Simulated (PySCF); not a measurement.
**A series of derivatives of C1CN[SiH2]C1**

Parent skeleton `[CH2:1]1[CH2:2][NH:3][SiH2:4][CH2:5]1`; one hydrogen on atom 1 is replaced by X. Hydrogens on one atom are averaged.

Isolated molecule, one computed conformer, non-relativistic Hamiltonian. GFN2-xTB geometry; PBE0/pcSseg-1 with gauge-including orbitals; PySCF.

δ = σ(ref) − σ, references computed at the same level: $^{13}$C (σref 186.93), $^{29}$Si (σref 349.16), $^{1}$H (σref 31.72) vs TMS; NH3 for $^{15}$N (σref 267.73).

Parent (X = H): C1 29.2, C2 50.8, N3 23.1, Si4 -28.8, C5 10.6, H(C1) 1.86, H(C2) 3.24, H(Si4) 4.89, H(C5) 0.99 ppm. Effects are Δδ = δ(X) − δ(H), positive for deshielding.

Known members:
| X | C1 | C2 | N3 | Si4 | C5 | H(C1) | H(C2) | H(Si4) | H(C5) |
| --- | --- | --- | --- | --- | --- | --- | --- | --- | --- |
| CHO | +24.8 | -2.4 | -4.2 | +2.9 | +1.2 | +0.82 | +0.16 | +0.15 | +0.01 |
| isopropenyl | +15.3 | +5.9 | -0.6 | +1.3 | +5.8 | +0.54 | +0.27 | +0.03 | +0.05 |
| CH2SiH3 | +11.4 | +9.6 | +0.6 | +4.0 | +7.9 | +0.06 | -0.12 | +0.10 | -0.20 |
| CH2OCH3 | +13.8 | +0.9 | -1.9 | +4.0 | +1.7 | +0.16 | -0.03 | +0.06 | +0.11 |
| CH2F | +12.3 | -0.9 | -7.0 | -0.3 | -0.3 | +0.61 | +0.20 | -0.02 | -0.19 |

Four more derivatives gave (Δδ, ppm):
| compound | C1 | C2 | N3 | Si4 | C5 | H(C1) | H(C2) | H(Si4) | H(C5) |
| --- | --- | --- | --- | --- | --- | --- | --- | --- | --- |
| 1 | +30.7 | +7.4 | -1.5 | +3.4 | +15.5 | +1.64 | +0.42 | +0.16 | +0.27 |
| 2 | +18.1 | +3.0 | -3.6 | +0.5 | +3.2 | +1.04 | +0.13 | +0.08 | +0.11 |
| 3 | +13.5 | +5.2 | -0.1 | +0.8 | +8.9 | -0.03 | -0.15 | +0.05 | -0.10 |
| 4 | +22.1 | +3.5 | -0.6 | +3.9 | +4.4 | -0.16 | -0.26 | +0.07 | -0.26 |

Q: Their substituents are C(S)CH3, CH=NMe, cBu, nPr. Which is which?

A: 1: X = C(S)CH3 (CC(=S)[C@@H]1CN[SiH2]C1); 2: X = CH=NMe (C/N=C/[C@@H]1CN[SiH2]C1); 3: X = nPr (CCC[C@H]1CN[SiH2]C1); 4: X = cBu (C1CC([C@@H]2CN[SiH2]C2)C1).

Experimental scales use liquid or dissolved standards, which lie at an offset from isolated NH3 (liquid NH3: subtract about 20 ppm).

Cost: 10 timed runs behind this (PBE0/pcSseg-1 NMR shielding; inputs of 14 to 24 atoms) needed 20 to 80 s of wall time each (median 58 s), on one thread of various Arm Neoverse and Intel Xeon processors (where recorded). Some hosts were shared with other jobs.
